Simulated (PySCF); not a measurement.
A series of related molecules.

All values: PBE0/pcSseg-1 (PySCF) at GFN2-xTB geometries, gas phase, one conformer each.

Question: Rank by the lowest Hirshfeld charge on any atom, highest value first.
A. `C=C=C[C@@H]1C[C@H](C)[C@H]1F`
B. `C=C=C[C@@H](CCC)[SiH2]F`
C. `C(F)[C@H]([SiH2]CC)C=C=C`

Answer: A (-0.125 e), C (-0.157 e), B (-0.210 e).

Question: Rank by dipole moment, lowest first.
A. `[CH2:1]=[C:2]=[CH:3][C@H:4]([CH2:5][F:6])[C:7](=[O:8])[CH2:9][CH3:10]` with C2–C3–C4–C5 -133°, C3–C4–C5–F6 68°, C3–C4–C7–O8 98°, C4–C7–C9–C10 165°
B. `[CH2:1]=[C:2]=[CH:3][Si@@H:4]([CH2:5][F:6])[CH2:7][CH2:8][CH3:9]` with C2–C3–Si4–C5 11°, C3–Si4–C5–F6 -66°, C3–Si4–C7–C8 92°, Si4–C7–C8–C9 -63°
C. `[CH2:1]=[C:2]=[CH:3][C@@H:4]1[CH2:5][C@H:6]([CH3:7])[C@H:8]1[F:9]` with C2–C3–C4–C5 -130°, C3–C4–C5–C6 -132°, C4–C5–C6–C7 133°, C5–C6–C8–F9 -131°, C3–C4–C8–C6 133°
D. `[CH2:1]=[C:2]=[CH:3][C@H:4]([CH2:5][F:6])[CH2:7][SiH2:8][CH3:9]` with C2–C3–C4–C5 -123°, C3–C4–C5–F6 164°, C3–C4–C7–Si8 178°, C4–C7–Si8–C9 164°
E. `[CH2:1]=[C:2]=[CH:3][C@@H:4]([CH2:5][Cl:6])[CH2:7][CH2:8][CH3:9]` with C2–C3–C4–C5 110°, C3–C4–C5–Cl6 61°, C3–C4–C7–C8 64°, C4–C7–C8–C9 180°

Answer: C (1.67 D), D (1.84 D), E (2.04 D), B (2.24 D), A (2.65 D).

Question: Rank by HOMO–LUMO gap, lowest first.
A. `[C@H](C=C=C)(CCC)[SiH2]F`
B. `C=C=C[C@H](CF)C(=O)CC`
C. `C=C=C[C@H](CF)[SiH2]CC`
D. `C=C=C[C@H](CF)CC[SiH3]`
E. `C=C=C[C@@H]1C[C@H](C)[C@H]1F`

Answer: B (6.26 eV), A (7.07 eV), C (7.31 eV), E (7.59 eV), D (7.74 eV).

All values together:

```tsv
SMILES	change	formula	μ (D)	HOMO (eV)	LUMO (eV)	lowest IAO charge (e)	highest IAO charge (e)	lowest Hirshfeld charge (e)	highest Hirshfeld charge (e)
C=C=C[C@@H](CF)CCC	parent	C8H13F	1.71	-7.35	0.43	-0.415 (C)	+0.171 (H)	-0.122 (C)	+0.055 (H)
C=C=C[C@@H]1C[C@H](C)[C@H]1F	ring closed by a new C-C bond	C8H11F	1.67	-7.27	0.32	-0.422 (C)	+0.180 (C)	-0.125 (F)	+0.063 (C)
C=C=C[C@H](CF)[SiH2]CC	C replaced by Si	C7H13FSi	1.98	-7.14	0.17	-0.532 (C)	+0.753 (Si)	-0.157 (C)	+0.333 (Si)
C=C=C[C@H](CF)C(=O)CC	CH2 replaced by C=O	C8H11FO	2.65	-7.20	-0.94	-0.418 (C)	+0.392 (C)	-0.214 (O)	+0.178 (C)
C=C=C[Si@@H](CF)CCC	C replaced by Si	C7H13FSi	2.24	-7.34	-0.08	-0.542 (C)	+0.906 (Si)	-0.165 (C)	+0.365 (Si)
C=C=C[C@H](/C=C\C)CF	C-C bond made double	C8H11F	2.02	-7.02	0.00	-0.429 (C)	+0.173 (H)	-0.120 (C)	+0.056 (H)
C=C=C[C@H](CF)C[SiH2]C	C replaced by Si	C7H13FSi	1.84	-7.44	0.22	-0.720 (C)	+0.765 (Si)	-0.217 (C)	+0.333 (Si)
C=C=C[C@@H](CC)CF	terminal C group replaced by H	C7H11F	1.69	-7.40	0.41	-0.417 (C)	+0.170 (H)	-0.120 (C)	+0.056 (H)
C=C=C1CCC[C@H]1CF	ring closed by a new C-C bond	C8H11F	1.74	-7.08	0.25	-0.366 (C)	+0.168 (H)	-0.124 (F)	+0.054 (H)
C=C=C[C@@H](CCl)CCC	F replaced by Cl	C8H13Cl	2.04	-7.44	0.37	-0.416 (C)	+0.171 (H)	-0.120 (C)	+0.056 (H)
C=C=C[C@@H](CCC)[SiH2]F	C replaced by Si	C7H13FSi	1.68	-7.17	-0.10	-0.545 (F)	+1.089 (Si)	-0.210 (F)	+0.424 (Si)
C=C=C[C@H](CF)CC[SiH3]	C replaced by Si	C7H13FSi	1.78	-7.38	0.36	-0.531 (C)	+0.605 (Si)	-0.155 (C)	+0.318 (Si)
```

Conformers: `[CH2:1]=[C:2]=[CH:3][C@@H:4]([CH2:5][F:6])[CH2:7][CH2:8][CH3:9]` with C2–C3–C4–C5 117°, C3–C4–C5–F6 64°, C3–C4–C7–C8 166°, C4–C7–C8–C9 -176°; `[CH2:1]=[C:2]=[CH:3][C@@H:4]1[CH2:5][C@H:6]([CH3:7])[C@H:8]1[F:9]` with C2–C3–C4–C5 -130°, C3–C4–C5–C6 -132°, C4–C5–C6–C7 133°, C5–C6–C8–F9 -131°, C3–C4–C8–C6 133°; `[CH2:1]=[C:2]=[CH:3][C@H:4]([CH2:5][F:6])[SiH2:7][CH2:8][CH3:9]` with C2–C3–C4–C5 -127°, C3–C4–C5–F6 -69°, C3–C4–Si7–C8 -64°, C4–Si7–C8–C9 -176°; `[CH2:1]=[C:2]=[CH:3][C@H:4]([CH2:5][F:6])[C:7](=[O:8])[CH2:9][CH3:10]` with C2–C3–C4–C5 -133°, C3–C4–C5–F6 68°, C3–C4–C7–O8 98°, C4–C7–C9–C10 165°; `[CH2:1]=[C:2]=[CH:3][Si@@H:4]([CH2:5][F:6])[CH2:7][CH2:8][CH3:9]` with C2–C3–Si4–C5 11°, C3–Si4–C5–F6 -66°, C3–Si4–C7–C8 92°, Si4–C7–C8–C9 -63°; `[CH2:1]=[C:2]=[CH:3][C@H:4](/[CH:5]=[CH:6]\[CH3:7])[CH2:8][F:9]` with C2–C3–C4–C5 -120°, C3–C4–C5–C6 102°, C3–C4–C8–F9 60°; `[CH2:1]=[C:2]=[CH:3][C@H:4]([CH2:5][F:6])[CH2:7][SiH2:8][CH3:9]` with C2–C3–C4–C5 -123°, C3–C4–C5–F6 164°, C3–C4–C7–Si8 178°, C4–C7–Si8–C9 164°; `[CH2:1]=[C:2]=[CH:3][C@@H:4]([CH2:5][CH3:6])[CH2:7][F:8]` with C2–C3–C4–C5 123°, C3–C4–C5–C6 -63°, C3–C4–C7–F8 -63°; `[CH2:1]=[C:2]=[C:3]1[CH2:4][CH2:5][CH2:6][C@H:7]1[CH2:8][F:9]` with C6–C7–C8–F9 -69°, C2–C3–C4–C5 168°, C3–C4–C5–C6 31°, C4–C5–C6–C7 -38°, C5–C6–C7–C8 -88°; `[CH2:1]=[C:2]=[CH:3][C@@H:4]([CH2:5][Cl:6])[CH2:7][CH2:8][CH3:9]` with C2–C3–C4–C5 110°, C3–C4–C5–Cl6 61°, C3–C4–C7–C8 64°, C4–C7–C8–C9 180°; `[CH2:1]=[C:2]=[CH:3][C@@H:4]([CH2:5][CH2:6][CH3:7])[SiH2:8][F:9]` with C2–C3–C4–C5 129°, C3–C4–C5–C6 -63°, C4–C5–C6–C7 -178°, C3–C4–Si8–F9 -179°; `[CH2:1]=[C:2]=[CH:3][C@H:4]([CH2:5][F:6])[CH2:7][CH2:8][SiH3:9]` with C2–C3–C4–C5 -121°, C3–C4–C5–F6 -63°, C3–C4–C7–C8 -168°, C4–C7–C8–Si9 177°.

Question: Give the shifts from the parent, `C=C=C[C@@H](CF)CCC`.

Answer: 
```csv
SMILES,change in μ (D),change in HOMO (eV),change in LUMO (eV)
C=C=C[C@@H]1C[C@H](C)[C@H]1F,-0.04,+0.08,-0.11
C=C=C[C@H](CF)[SiH2]CC,+0.27,+0.21,-0.26
C=C=C[C@H](CF)C(=O)CC,+0.94,+0.15,-1.37
C=C=C[Si@@H](CF)CCC,+0.53,+0.01,-0.51
C=C=C[C@H](/C=C\C)CF,+0.31,+0.33,-0.43
C=C=C[C@H](CF)C[SiH2]C,+0.13,-0.09,-0.21
C=C=C[C@@H](CC)CF,-0.02,-0.05,-0.02
C=C=C1CCC[C@H]1CF,+0.03,+0.27,-0.18
C=C=C[C@@H](CCl)CCC,+0.33,-0.09,-0.06
C=C=C[C@@H](CCC)[SiH2]F,-0.03,+0.18,-0.53
C=C=C[C@H](CF)CC[SiH3],+0.07,-0.03,-0.07
```

Run times: 12 timed runs behind this (PBE0/pcSseg-1 NMR shielding; inputs of 19 to 22 atoms) took 36 to 88 s of wall time each (median 46 s), on one thread of Arm Neoverse N1 or Arm Neoverse V2. The hosts were shared, so the times are rough.
